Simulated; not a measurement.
## One elementary step

Start structure (CH4ClGaO, closed shell), relaxed at PBE0-D4/def2-TZVP:

```csv
atom,x (Å),y (Å),z (Å)
Ga1,-0.3967,0.2484,-0.6418
C2,0.7035,0.1781,0.9654
O3,-1.2195,-1.1057,-1.4533
H4,-1.0859,-1.9544,-1.0258
Cl5,-0.7536,2.0927,-1.6676
H6,0.2606,0.8122,1.7353
H7,1.6979,0.5674,0.7407
H8,0.7938,-0.8388,1.3471
```

The step: CH₄ClGaO ([CH3][Ga]([OH])[Cl]) → GaClO + CH₄; bonds formed: C2–H4; bonds broken: Ga1–C2, O3–H4. Basis: def2-TZVPP and def2-QZVPP; cores frozen in the correlated methods. Filled d shells of the heavier atoms are correlated. The def2 sets are not built for correlating such inner shells, so the correlated values are less sure here. Extrapolation: Hartree–Fock as exp(−7.88 √X), correlation as X^−2.97. Energies below are by CCSD(T) at an estimated basis limit (MP2 extrapolated from triple and quadruple zeta, plus CCSD(T) − MP2 in triple zeta).

(1) What are the electronic barrier and the energy of the step, from the start structure to the end structure? (An estimate is asked for; the value comes from the calculation.)

T1 diagnostic: at most 0.021.

Answers

(1) By the calculation: Barrier 321.7 kJ/mol; step energy 209.1 kJ/mol (uphill); reverse barrier, their difference, 112.7 kJ/mol. Barrier and step energy count from the start structure, the reverse barrier from the end structure.

The saddle point: One imaginary mode of 1514i cm⁻¹.
```csv
pair,start (Å),saddle (Å),end (Å)
C2–H4,3.42,1.33,1.09
Ga1–C2,1.95,2.26,3.25
O3–H4,0.96,1.43,2.84
```

Zero-point energy (harmonic, PBE0-D4): ZPE is 133.3 kJ/mol at the start and 120.1 kJ/mol at the saddle, so the barrier goes from 321.7 to 308.5 kJ/mol.

Labels in which every atom is bracketed show which atoms are joined, not bond orders.

For scale, one of the runs: CCSD(T)/def2-TZVPP, 208 basis functions (an equivalent command: `dft run in.yaml --threads 4`). The run took 86 s on 4 CPU threads (shared host), with 2.8 GiB of host memory at its peak.
